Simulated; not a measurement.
The aim was a calculation of C2H9AsIn (SMILES [CH3][In]([CH3])<-[AsH3]), doublet, at a GFN2-xTB geometry (such geometries of metal compounds can be far from the true shape) (the spin is typed, not shown lowest) (all electrons, no relativity) with PBE/STO-3G.

Here is a job for the program.
Input:
```yaml
crystal:
  periodic: [false, false, false]
  atoms:
    - {symbol: In, position_ang: [0.46581506, 0.63236761, 0.83416397]}
    - {symbol: C, position_ang: [1.43220588, 1.90914801, -0.92699419]}
    - {symbol: H, position_ang: [2.51175934, 1.80016603, -0.99892058]}
    - {symbol: H, position_ang: [1.17388430, 2.95382825, -0.76637615]}
    - {symbol: H, position_ang: [0.95987535, 1.54818635, -1.84037119]}
    - {symbol: C, position_ang: [-1.79581228, 1.06260652, 1.43740412]}
    - {symbol: H, position_ang: [-2.38062118, 0.16573764, 1.23697312]}
    - {symbol: H, position_ang: [-2.11942563, 1.86871400, 0.78172941]}
    - {symbol: H, position_ang: [-1.91442426, 1.35899453, 2.47684853]}
    - {symbol: As, position_ang: [-0.55511001, -1.55873258, -1.24888177]}
    - {symbol: H, position_ang: [-0.59948002, -2.48042141, -0.06744142]}
    - {symbol: H, position_ang: [0.90486330, -1.85622007, -1.40340809]}
    - {symbol: H, position_ang: [-0.86110018, -2.73734990, -2.14242889]}
basis:
  gaussian:
    orbitals: STO-3G
hamiltonian:
  xc: pbe
magnetization: {spin_polarized: true, initial_magnetization: 1}
total_charge: 0.5
```

The log (banner, timings and long lists left out):

```
Error: invalid value for `total_charge`: a molecule in open space takes a whole number
```

Q: Find the mistake and give the fix.

A: The charge isn't a whole number. The program stops before any SCF cycle: `Error: invalid value for 'total_charge': a molecule in open space takes a whole number`. Mend: a whole number.
```diff
 magnetization: {spin_polarized: true, initial_magnetization: 1}
-total_charge: 0.5
```
The mended run converges to -7974.90690 Eh.
